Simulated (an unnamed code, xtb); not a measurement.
# Isomers of CHBFI in order of energy

3 gas-phase structures of CHBFI, found in a search over its isomers (lower ones may exist). Each was relaxed with GFN2-xTB:

A. `FB=CI`, a singlet
B. `F[BH-]=[C+]I`, a singlet
C. `FC=BI`, a singlet

Question: Make a reasoned guess at their ranking by r2SCAN-D4/def2-SVP single-point energy.

Answer: Calculated order at r2SCAN-D4/def2-SVP: A (0.0), C (31.5), B (40.0) kcal/mol.

Energies above the lowest of each column, in kcal/mol; the last columns are at PBE0-D3(BJ)/def2-SVP geometries (a dash: not run or not comparable):

```json
{"structure": "A", "GFN2-xTB": "0.0", "HF/STO-3G": "0.0", "r2SCAN-D4/def2-SVP": "0.0", "PBE0-D3(BJ)/def2-SVP": "0.0", "CCSD(T)/def2-TZVPP": "0.0"}
{"structure": "C", "GFN2-xTB": "12.1", "HF/STO-3G": "26.3", "r2SCAN-D4/def2-SVP": "31.5", "PBE0-D3(BJ)/def2-SVP": "30.6", "CCSD(T)/def2-TZVPP": "32.3"}
{"structure": "B", "GFN2-xTB": "32.6", "HF/STO-3G": "39.1", "r2SCAN-D4/def2-SVP": "40.0", "PBE0-D3(BJ)/def2-SVP": "relaxes to A", "CCSD(T)/def2-TZVPP": "–"}
```

Every level run on A puts it lowest or level with the lowest. Frequencies (PBE0-D3(BJ)/def2-SVP) were run for A, C alone. Atoms past krypton carry core potentials in the def2 sets, without spin–orbit terms.

Programs: unnamed code, xtb 6.7.1.

Wall times with 5 atoms in the input: unnamed code (13 runs), 0.32 to 82 s each. They ran on one thread of Arm Neoverse V2. Each time covers all that its run computed. The hosts were shared, and the unnamed code was a development build.
